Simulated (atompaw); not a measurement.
**Pseudopotential generation for phosphorus: PAW (atompaw), PBE, scalar-relativistic.**

Input for atompaw 4.2.0.5:

```
P 15
GGA-PBE scalarrelativistic loggrid 1500 logderivrange -3 5 201
3 3 0 0 0 0
3 1 3
0 0 0
c
c
v
c
v
2
1.45 1.20 1.20 0.75
y
1.45
n
y
1.05
n
y
0.25
y
2
n
custom rrkj vanderbiltortho gaussian
3 0 troulliermartins
1.45
1.40
1.45
1.45
1.45
1.45
PWSCFOUT
UPFDX 0.0125d0 UPFXMIN -7.d0 UPFZMESH 15.d0
END
```

Command:

```bash
atompaw < P.input > P.log
```

Resulting log (summary file):

```
Completed calculations for P (AE)

 Exchange-correlation type: GGA, Perdew-Burke-Ernzerhof

 Radial integration grid is logarithmic
 r0 =   5.3031253E-04 h =   7.9546880E-03   n =      1500 rmax =   8.0000000E+01

 Scalar relativistic calculation

 AEatom converged in  32 iterations
   nz     =  15.00
   delta  =       8.970348567620E-17

 All Electron Orbital energies:
  n  l      occupancy      energy
  1  0      2.0000000E+00 -1.5318380E+02
  2  0      2.0000000E+00 -1.2788127E+01
  3  0      2.0000000E+00 -1.0267284E+00
  2  1      6.0000000E+00 -9.1500967E+00
  3  1      3.0000000E+00 -4.0474358E-01

 Total energy
   Total                    :     -683.80432759913162

 ---
 Completed calculations for P (SC)

 Exchange-correlation type: GGA, Perdew-Burke-Ernzerhof

 Radial integration grid is logarithmic
 r0 =   5.3031253E-04 h =   7.9546880E-03   n =      1500 rmax =   8.0000000E+01

 Scalar relativistic calculation

 SCatom converged in   1 iterations
   nz     =  15.00
   delta  =       4.189078590474E-17

 Valence Electron Orbital energies:
  n  l      occupancy      energy
   3  0      2.0000000E+00 -1.0267284E+00
   3  1      3.0000000E+00 -4.0474358E-01

 Total energy
   Total                    :     -683.80432760087933
   Valence                  :      -55.14064072563057

 PAW parameters:
       lmax =            2
         rc =    1.4513660152812233
        irc =          996
   rc_shape =    1.2086137106351933
    rc_vloc =    1.2086137106351933
    rc_core =   0.74970483670470200
   Vloc: Norm-conserving Troullier-Martins with l= 3;e=   0.0000E+00
   Projector type: RRKJ pseudization + Vanderbilt ortho.
   Gaussian compensation charge shape with gausstol =   1.0000E-04

 Number of basis functions     6
 No.   n  nodes  l      Energy         Cp coeff         Occ
  1    3    2    0   -0.1026728E+01  0.7395508E+02  0.2000000E+01
  2  999    3    0    0.1450000E+01  0.1792020E+02  0.0000000E+00
  3    3    1    1   -0.4047436E+00  0.4603609E+03  0.3000000E+01
  4  999    2    1    0.1050000E+01  0.1072749E+03  0.0000000E+00
  5  999    0    2    0.2500000E+00  0.5579980E+03  0.0000000E+00
  6  999    1    2    0.2000000E+01  0.2080237E+03  0.0000000E+00

 Eigenvalues of overlap operator (in the basis of projectors):
    1        7.45274976E-01
    2        1.41838817E+00
    3        2.50218125E+00
    4        1.01528800E+03
    5        3.53305563E+03
    6        1.66467989E+05

 Orbital leakage outside PAW augmentation regions
   orb  is_core?  %out_of_sphere
   1 0    T          -0.00
   2 0    T           0.20
   3 0    F          71.27
   2 1    T           0.33
   3 1    F          82.94

 Summary of PAW energies
   Total valence energy     :    -55.14066940392311
   Smooth energy            :     39.83964070949032
   One center               :    -94.98031011341342
   Smooth kinetic           :      4.47407434174383
   Vloc energy              :      0.02359264924169
   Smooth exch-corr         :    -14.01247670403067
   One-center xc            :    -31.97219016908166
```

The run took about 3.1 s on one core of a shared server CPU.
